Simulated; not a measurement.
Reactions of CH8O2Si2, SMILES `C[SiH](O)[SiH2]O`.

Gas-phase electronic energies from the program, PBE0-D4/def2-TZVP geometries. CCSD(T)/CBS adds triple-zeta CCSD(T) − MP2 to the extrapolated MP2 energy (def2 sets, frozen cores). This one scheme is used for every species. Functionals use def2-TZVPP. For Ge outer-core shells are correlated without core-valence functions, which leaves a few kJ/mol of doubt a bond. Scalar relativity is left out up to krypton. Each species was taken in one conformer, which may not be the lowest.

```tsv
reaction	B2PLYP (kJ/mol)	PBE0-D4 (kJ/mol)	CCSD/CBS(def2) (kJ/mol)	r2SCAN-D4 (kJ/mol)
`C[SiH](O)[SiH2]O` + `O[SiH2][SiH3]` → `O[SiH2]O[SiH2][SiH3]` + `C[SiH2]O`	-148	-127	-149	-138
`C[SiH](O)[SiH2]O` + CH₃OH → `CO[SiH](C)O` + `O[SiH3]`	-134	-112	-132	-125
`C[SiH](O)[SiH2]O` + `[OH][GeH2][OH]` → `C[SiH](O)[O][GeH2][OH]` + `O[SiH3]`	-155	-137	-156	-149
`C[SiH](O)[SiH2]O` + `N[SiH2][SiH3]` → `O[SiH2]N[SiH2][SiH3]` + `C[SiH2]O`	-92	-79	-95	-86
`C[SiH](O)[SiH2]O` + `[SiH3]CBS` → `O[SiH2]CBS` + `C[SiH](O)[SiH3]`	-12	-12	-12	-12
`C[SiH](O)[SiH2]O` + `C=C[SiH2]O` → `C=C[SiH](O)[SiH2]O` + `C[SiH2]O`	4	4	3	5
`C[SiH](O)[SiH2]O` + NH₃ → `C[SiH](N)O` + `O[SiH3]`	-83	-65	-82	-74
`C[SiH](O)[SiH2]O` + `Clc1cccc2ccccc12` → `C[SiH](Cl)[SiH2]O` + `Oc1cccc2ccccc12`	-5	-17	-5	-15
`C[SiH](O)[SiH2]O` + `O[SiH](F)O[SiH2]F` → `C[Si@H](O)O[Si@@H](O)F` + `O[SiH2][SiH2]F`	-7	-9	-8	-9
`C[SiH](O)[SiH2]O` + `F[SiH2]S[SiH3]` → `O[SiH2]S[SiH2]F` + `C[SiH](O)[SiH3]`	-20	-21	-20	-21
```

Task: Give the CCSD(T)/CBS values in the same order. (Best estimate.)

Result: The calculation gave: -145, -129, -154, -94, -12, 3, -79, -4, -8, -20 kJ/mol.

Largest T1 diagnostic: 0.013, for `[SiH3]CBS`.

Wall-clock times of runs on species here (4 to 19 atoms): PBE0-D4/def2-TZVPP single point (26 runs), 0.46 to 22 s each on 2 to 4 threads, plus one NVIDIA H100 GPU for 7 of the runs; PBE0-D4/def2-TZVP vibrational analysis (13 runs), 7.5 s to 8.5 min each on 2 to 4 threads. They ran on various AMD EPYC, Arm Neoverse and Intel Xeon processors (where recorded). Some hosts and some GPUs were shared with other jobs. The program was a development build.
